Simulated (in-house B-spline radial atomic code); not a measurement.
A run on an ion of nuclear charge 58 with 58.7 electrons that did not converge. Method: scalar-relativistic (X2C) OLYP, spin-polarised, spherical fractional occupations, Fermi nucleus of rms radius 4.8771 fm; computed with a B-spline radial code for spherical atoms.

Command:
```bash
python run_scf.py task.json out
```
Settings (nuclear radius in fm, mass in u):
```
Z                58
configuration    [Xe] 4f1.7 5d1 6s2
hamiltonian      x2c
method           optx,lyp
spin_polarised   True
nucleus          fermi
rms_radius       4.8771
atomic_mass      139.90545
speed_of_light   137.035999084
```

First and last ten iterations of the last attempt (damped for 15 steps, keeping 80 % of the old Fock matrix, then DIIS):
```
 iter        energy (Eh)    residual
    1       -8854.735955    4.65e-01
    2       -8854.565871    4.55e-01
    3       -8858.822145    2.86e-01
    4       -8860.899411    1.72e-01
    5       -8861.858424    9.92e-02
    6       -8862.276769    5.63e-02
    7       -8862.449373    3.42e-02
    8       -8862.516903    2.01e-02
    9       -8862.542054    1.17e-02
   10       -8862.551043    9.04e-03
  111       -8862.551409    5.82e-03
  112       -8861.013775    8.63e-02
  113       -8861.007059    8.66e-02
  114       -8861.006425    8.66e-02
  115       -8861.004138    8.68e-02
  116       -8860.998965    8.71e-02
  117       -8861.006558    8.68e-02
  118       -8861.005702    8.68e-02
  119       -8861.013596    8.63e-02
  120       -8861.014332    8.64e-02
 not converged after 120 iterations
```

The smallest residual met was 3.2e-03; the threshold is about 6e-07. No energy from this run should be used. The likely cause: this method binds the added charge weakly or not at all at the basis-set limit, so charge moves back and forth between the atom and the box. Run time, properties included: 2.4 s on 1 thread of Arm Neoverse V2 (shared host).
